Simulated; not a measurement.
Reactions of C₂H₇NOSi, SMILES `CN[SiH2]C=O`.

Gas-phase electronic energies from the program, PBE0-D4/def2-TZVP geometries. CCSD(T)/CBS is the MP2 limit (def2-TZVPP, def2-QZVPP) plus CCSD(T) − MP2 in def2-TZVPP, frozen cores. This one scheme is used for every species, atoms too. Functionals use def2-TZVPP. No spin–orbit coupling; open shells (•) take unrestricted orbitals. Spin–orbit coupling would lower the free atoms: a little for C, O, Si. Bonds to Ge are less sure, by a few kJ/mol each and by 10 to 20 or more in all where they break to atoms, as the def2 sets lack core-valence functions. Scalar relativity is left out up to krypton. Each species was taken in one conformer, which may not be the lowest. Close contacts that the SMILES don't draw, and that count in the energies: H···Al 2.01 Å in `[AlH2][SiH2][SiH2][SiH3]`.

```tsv
reaction	CCSD(T)/CBS(def2) (kJ/mol)
`CN[SiH2]C=O` + `CNC=N` → `CN(C=N)C=O` + `CN[SiH3]`	-60
`CN[SiH2]C=O` + `BN` → `BN[SiH2]NC` + `C=O`	?
`CN[SiH2]C=O` + `O[SiH3]` → `O=C[SiH2]O[SiH3]` + CH₃NH₂	-61
`CN[SiH2]C=O` + `[AlH2][SiH2][SiH3]` → `O=C[SiH2][SiH2][AlH2]` + `CN[SiH3]`	7
`CN[SiH2]C=O` → `CC(=O)[SiH2]N`	-73
`CN[SiH2]C=O` → 2 C• + 7 H• + N• + O• + Si•	?
`CN[SiH2]C=O` + `[OH][GeH3]` → `O=C[O][GeH3]` + `CN[SiH3]`	-61
`CN[SiH2]C=O` + `CBC` → `C[SiH2]C=O` + `CBNC`	?
`CN[SiH2]C=O` + `[AlH2][SiH2][SiH2][SiH3]` → `O=C[SiH2][SiH2][SiH3]` + `CN[SiH2][AlH2]`	40
`CN[SiH2]C=O` + `NCF` → `O=C[SiH2]F` + `CNCN`	-76
```

Question: Fill in the missing values. (Estimate.)

Answer: Computed: `CN[SiH2]C=O` + `BN` → `BN[SiH2]NC` + `C=O`: -70.8 kJ/mol; `CN[SiH2]C=O` → 2 C• + 7 H• + N• + O• + Si•: +4437.4 kJ/mol; `CN[SiH2]C=O` + `CBC` → `C[SiH2]C=O` + `CBNC`: -95.2 kJ/mol.

Largest T1 diagnostic: 0.016, for `O=C[SiH2][SiH2][AlH2]`.

Wall times of runs on species here (4 to 14 atoms): PBE0-D4/def2-TZVPP single point (24 runs), 0.35 to 5.5 s each; MP2/def2-QZVPP single point (21 runs), 4.3 to 56 s each; PBE0-D4/def2-TZVP relaxation (24 runs), 2.2 s to 2.9 min each; CCSD(T)/def2-TZVPP single point (24 runs), 1 s to 8.4 min each. They ran on 2 to 4 threads of various AMD EPYC, Arm Neoverse and Intel Xeon processors (where recorded). Some hosts were shared, and the program was a development build.
